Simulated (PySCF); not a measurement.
Computed magnetic data of one metal complex (SC-NEVPT2 in the d shell, PySCF, with spin-orbit coupling):

```
T / K  χT / cm³ K mol⁻¹  μeff / μB
    2             0.384       1.75
    5             0.458       1.91
   10             0.535       2.07
   20             0.620       2.23
   30             0.685       2.34
   50             0.807       2.54
   75             0.954       2.76
  100             1.093       2.96
  150             1.325       3.25
  200             1.497       3.46
  250             1.625       3.60
  300             1.722       3.71
```

Powder magnetisation at 2 K: 0.17 μB at 0.5 T, 0.34 μB at 1 T, 0.62 μB at 2 T, 0.85 μB at 3 T, 1.13 μB at 5 T, 1.28 μB at 7 T.

Question: Which of these complexes, all computed at model or optimised geometries, gave the data?
A. [CoBr4]2- (d7, tetrahedral)
B. [V(NCH)4]2+ (d3, tetrahedral)
C. [CoBr4]2- (d7, square planar)
D. [VCl6]4- (d3, octahedral)

Answer: B. [V(NCH)4]2+ (d3, tetrahedral) has NEVPT2: 2S+1 = 4, 3.71 μB at 300 K, 2.07 μB at 10 K, 1.28 μB at 7 T. The others: [CoBr4]2- (d7, tetrahedral) has NEVPT2: 2S+1 = 4, 4.82 μB at 300 K, 4.66 μB at 10 K, 3.61 μB at 7 T; [CoBr4]2- (d7, square planar) has NEVPT2: 2S+1 = 4, 5.82 μB at 300 K, 4.52 μB at 10 K, 2.65 μB at 7 T; [VCl6]4- (d3, octahedral) has NEVPT2: 2S+1 = 4, 3.85 μB at 300 K, 3.77 μB at 10 K, 2.90 μB at 7 T.

On [V(NCH)4]2+: The geometry is a model, and the complex may not exist in this form. The ground state is orbitally degenerate in this regular structure, which would distort (Jahn–Teller), so its moment is that of the undistorted model.

Run times: 4 timed runs behind this (inputs of 5 to 13 atoms) took 26 to 44 s of wall time each, on one thread of various Arm Neoverse and Intel Xeon processors. The hosts were shared with other jobs, which can slow a run.
